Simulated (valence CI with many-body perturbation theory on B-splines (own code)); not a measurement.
## E1 line list for Rn80+

Method: valence CI with perturbative core correlation (CI+MBPT): four valence electrons over a frozen Dirac-Fock core [He], radial functions for each j: 11 s, 11 p, 10 d, 8 f, 5 g, 2 h, with the one-electron correlation potential Σ1, the two-electron term Σ2, the three-electron term Σ3, Breit, model QED; selected CI, second order for the rest, scaled by the run's own slope (own B-spline code, finite nucleus).

The last digits are not significant, and no measured levels were compared; by estimate large intervals hold to a few tenths of a per cent, small ones and those within an open d or f shell to about a per cent. Among the levels kept, up to 1100 cm⁻¹ of a level comes from second order outside the variational space, and about a tenth of that is noise between levels of different J, which matters for small intervals.

Lines 51 to 100 of 590 in falling wavelength, among levels below 175110 × 10³ cm⁻¹, chosen from the strongest by gf and those to the six lowest levels. Wavelengths and rates use the calculated energies. Electric multipoles are in the length gauge, E1 and E2 with the static RPA response of the core. Weak lines are less certain than strong ones. Lines between different terms over intervals too small for the method are left out, as are lines whose strength nearly cancels.

Levels are named by their leading jj configuration (3d3/2^4 stands for four electrons in 3d with j = 3/2), which in mixed levels can hold well under half, so a name can repeat and another be missing. Letters in brackets count levels of one name in rising energy.

| λ vac (nm) | Upper | Lower | A (s⁻¹) | S (a.u.) |
| --- | --- | --- | --- | --- |
| 3.315 | (2p1/2^2 2p3/2 3p3/2) J=3 | (2s 2p1/2 2p3/2 3p3/2) J=2 [c] | 8.09e+10 | 1.02e-02 |
| 3.222 | (2s^2 2p1/2 4d3/2) J=1 | (2s^2 2p1/2 4p1/2) J=0 | 8.29e+11 | 4.10e-02 |
| 3.171 | (2s 2p1/2^2 2p3/2) J=2 | (2s^2 2p1/2 2p3/2) J=1 | 2.75e+10 | 2.16e-03 |
| 3.169 | (2s 2p1/2^2 4d3/2) J=1 | (2s 2p1/2^2 4p1/2) J=1 | 4.43e+11 | 2.09e-02 |
| 3.168 | (2s 2p1/2^2 4d3/2) J=1 | (2s 2p1/2^2 4p1/2) J=0 | 8.65e+11 | 4.07e-02 |
| 3.158 | (2s^2 2p1/2 4d3/2) J=2 | (2s^2 2p1/2 4p1/2) J=1 | 1.30e+12 | 1.01e-01 |
| 3.152 | (2s 2p1/2^2 4d3/2) J=2 | (2s 2p1/2^2 4p1/2) J=1 | 1.21e+12 | 9.35e-02 |
| 3.124 | (2s 2p1/2^2 4p3/2) J=1 | (2s 2p1/2^2 4s) J=0 | 1.06e+12 | 4.80e-02 |
| 3.067 | (2s^2 2p1/2 4d3/2) J=1 | (2s^2 2p1/2 4p1/2) J=1 | 5.14e+11 | 2.19e-02 |
| 3.046 | (2s^2 2p1/2 4p3/2) J=2 | (2s^2 2p1/2 4s) J=1 | 1.69e+12 | 1.18e-01 |
| 3.037 | (2s^2 2p1/2 4p3/2) J=1 | (2s^2 2p1/2 4s) J=1 | 6.05e+11 | 2.51e-02 |
| 3.023 | (2s^2 2p1/2 4p3/2) J=1 | (2s^2 2p1/2 4s) J=0 | 1.15e+12 | 4.71e-02 |
| 3.015 | (2s 2p1/2^2 4p3/2) J=2 | (2s 2p1/2^2 4s) J=1 | 1.55e+12 | 1.05e-01 |
| 2.995 | (2s 2p1/2^2 4p3/2) J=1 | (2s 2p1/2^2 4s) J=1 | 5.94e+11 | 2.36e-02 |
| 2.688 | (2s 2p1/2 2p3/2^2) J=1 [a] | (2s^2 2p3/2^2) J=2 | 4.53e+10 | 1.30e-03 |
| 2.650 | (2s 2p1/2 2p3/2^2) J=2 [b] | (2s^2 2p3/2^2) J=2 | 3.52e+10 | 1.62e-03 |
| 2.634 | (2p1/2^2 2p3/2 3d3/2) J=3 | (2s 2p1/2 2p3/2 3d3/2) J=4 | 1.05e+11 | 6.64e-03 |
| 2.615 | (2p1/2^2 2p3/2 3d5/2) J=4 | (2s 2p1/2 2p3/2 3d5/2) J=5 | 1.06e+11 | 8.46e-03 |
| 2.574 | (2s 2p1/2^2 2p3/2) J=1 | (2s^2 2p1/2 2p3/2) J=2 | 8.21e+10 | 2.07e-03 |
| 2.483 | (2s 2p1/2^2 2p3/2) J=1 | (2s^2 2p1/2 2p3/2) J=1 | 1.80e+10 | 4.07e-04 |
| 1.379 | (2s^2 2p3/2 3d5/2) J=3 | (2s 2p1/2 2p3/2 3s) J=2 [c] | 4.45e+11 | 4.04e-03 |
| 1.360 | (2s 2p1/2 2p3/2 3d3/2) J=3 [b] | (2s 2p1/2 2p3/2 3p1/2) J=2 [b] | 1.91e+12 | 1.66e-02 |
| 1.355 | (2s 2p1/2 2p3/2 3d3/2) J=2 [d] | (2s 2p1/2 2p3/2 3p1/2) J=1 [c] | 2.57e+12 | 1.58e-02 |
| 1.355 | (2s 2p1/2 2p3/2 3d3/2) J=1 [d] | (2s 2p1/2 2p3/2 3p1/2) J=1 [c] | 2.13e+12 | 7.82e-03 |
| 1.349 | (2s^2 2p1/2 3d3/2) J=1 | (2s^2 2p1/2 3p1/2) J=0 | 2.53e+12 | 9.20e-03 |
| 1.346 | (2s 2p1/2 2p3/2 3d3/2) J=2 [b] | (2s 2p1/2 2p3/2 3p1/2) J=2 [b] | 2.68e+12 | 1.61e-02 |
| 1.338 | (2s 2p1/2 2p3/2 3d3/2) J=0 [b] | (2s 2p1/2 2p3/2 3p1/2) J=1 [c] | 2.60e+12 | 3.07e-03 |
| 1.336 | (2s 2p1/2 2p3/2 3p3/2) J=2 [a] | (2s 2p1/2 2p3/2 3s) J=2 [b] | 6.25e+11 | 3.68e-03 |
| 1.329 | (2s 2p1/2 2p3/2 3d3/2) J=1 [b] | (2s 2p1/2 2p3/2 3p1/2) J=2 [b] | 3.54e+12 | 1.23e-02 |
| 1.318 | (2s^2 2p3/2 3d3/2) J=2 | (2s^2 2p3/2 3p1/2) J=2 | 2.00e+12 | 1.13e-02 |
| 1.317 | (2s^2 2p3/2 3d3/2) J=2 | (2s^2 2p3/2 3p1/2) J=1 | 2.05e+12 | 1.16e-02 |
| 1.316 | (2p1/2^2 2p3/2 3d3/2) J=2 | (2p1/2^2 2p3/2 3p1/2) J=2 | 2.03e+12 | 1.14e-02 |
| 1.315 | (2p1/2^2 2p3/2 3d3/2) J=2 | (2p1/2^2 2p3/2 3p1/2) J=1 | 2.09e+12 | 1.17e-02 |
| 1.315 | (2s 2p1/2 2p3/2 3d3/2) J=2 [a] | (2s 2p1/2 2p3/2 3p1/2) J=2 [a] | 2.01e+12 | 1.13e-02 |
| 1.313 | (2s 2p1/2^2 3d3/2) J=1 | (2s 2p1/2^2 3p1/2) J=0 | 2.82e+12 | 9.44e-03 |
| 1.310 | (2s 2p1/2^2 3d3/2) J=1 | (2s 2p1/2^2 3p1/2) J=1 | 1.46e+12 | 4.87e-03 |
| 1.307 | (2s 2p1/2 2p3/2 3d3/2) J=2 [c] | (2s 2p1/2 2p3/2 3p1/2) J=2 [c] | 9.89e+11 | 5.45e-03 |
| 1.306 | (2s 2p1/2^2 3p3/2) J=1 | (2s 2p1/2^2 3s) J=0 | 4.13e+12 | 1.36e-02 |
| 1.306 | (2s^2 2p3/2 3d3/2) J=3 | (2s^2 2p3/2 3p1/2) J=2 | 4.18e+12 | 3.22e-02 |
| 1.305 | (2s 2p1/2 2p3/2 3p3/2) J=1 [a] | (2s 2p1/2 2p3/2 3s) J=1 [a] | 4.85e+12 | 1.60e-02 |
| 1.304 | (2s 2p1/2 2p3/2 3d3/2) J=2 [c] | (2s 2p1/2 2p3/2 3p1/2) J=1 [b] | 3.04e+12 | 1.66e-02 |
| 1.304 | (2p1/2^2 2p3/2 3d3/2) J=3 | (2p1/2^2 2p3/2 3p1/2) J=2 | 4.24e+12 | 3.25e-02 |
| 1.302 | (2s 2p1/2^2 3d3/2) J=2 | (2s 2p1/2^2 3p1/2) J=1 | 4.19e+12 | 2.29e-02 |
| 1.302 | (2s 2p1/2 2p3/2 3d3/2) J=3 [c] | (2s 2p1/2 2p3/2 3p1/2) J=2 [c] | 4.22e+12 | 3.22e-02 |
| 1.300 | (2p1/2^2 2p3/2 3p3/2) J=1 | (2p1/2^2 2p3/2 3s) J=1 | 4.83e+12 | 1.57e-02 |
| 1.300 | (2s 2p1/2 2p3/2 3d3/2) J=3 [a] | (2s 2p1/2 2p3/2 3p1/2) J=2 [a] | 3.81e+12 | 2.89e-02 |
| 1.299 | (2s 2p1/2 2p3/2 3d3/2) J=2 [a] | (2s 2p1/2 2p3/2 3p1/2) J=1 [a] | 2.11e+12 | 1.14e-02 |
| 1.299 | (2s^2 2p1/2 3d3/2) J=2 | (2s^2 2p1/2 3p1/2) J=1 | 4.24e+12 | 2.29e-02 |
| 1.299 | (2s 2p1/2 2p3/2 3p3/2) J=2 [b] | (2s 2p1/2 2p3/2 3s) J=2 [b] | 1.93e+12 | 1.04e-02 |
| 1.297 | (2s^2 2p3/2 3d3/2) J=1 | (2s^2 2p3/2 3p1/2) J=1 | 3.50e+12 | 1.13e-02 |

Time and hardware: the run behind this took 1.8 min on one thread of Arm Neoverse V1. The host was shared with other jobs, which can slow a run.
